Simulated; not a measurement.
Isolated molecules relaxed with PBE0-D4/def2-TZVP; ΔE leaves out vibrations. CCSD(T)/CBS adds triple-zeta CCSD(T) − MP2 to the extrapolated MP2 energy (def2 sets, frozen cores). Functionals use def2-TZVPP. Elements past krypton have def2 core potentials. For Ge, I outer-core shells are correlated without core-valence functions, which leaves a few kJ/mol of doubt a bond. Scalar relativity is left out up to krypton. One conformer a species, not always the lowest.

Reaction (formal exchange of groups at a Ge–Si bond): `[F][GeH2][SiH3]` + `CC(Cl)I` → `C[CH](Cl)[GeH2][F]` + `[SiH3]I`

```json
{"level": "PBE0", "ΔE (kcal/mol)": "-25.4"}
{"level": "HF/CBS(def2)", "ΔE (kcal/mol)": "-30.5"}
```

(1) What does CCSD(T)/CBS give? (An estimate is asked.)

Largest T1 diagnostic among the species: 0.012.

## Answers

(1) The calculation gave: -26.6 kcal/mol. The listed levels differ from it by 1.2, -3.9 kcal/mol.

From PBE to PBE0 (25 % exact exchange), in def2-TZVPP and without D4, ΔE moves by −2.5 kcal/mol. In def2-TZVPP, CCSD(T) changes the Hartree–Fock value by +4.4 kcal/mol (the triples alone add +0.8 kcal/mol) and MP2 changes it by +2.9 kcal/mol.

CCSD(T)/CBS has its own doubt, a few kJ/mol and more with outer-core shells, so smaller differences from it don't rank the levels.

Wall-clock times of runs on species here (5 to 11 atoms): PBE0-D4/def2-TZVPP single point (4 runs), 1.5 to 6.5 s each; PBE0-D4/def2-TZVP vibrational analysis (3 runs), 46 to 94 s each. They ran on 2 to 4 threads of AMD EPYC 7R13 (where recorded). Some hosts were shared, and the program was a development build.
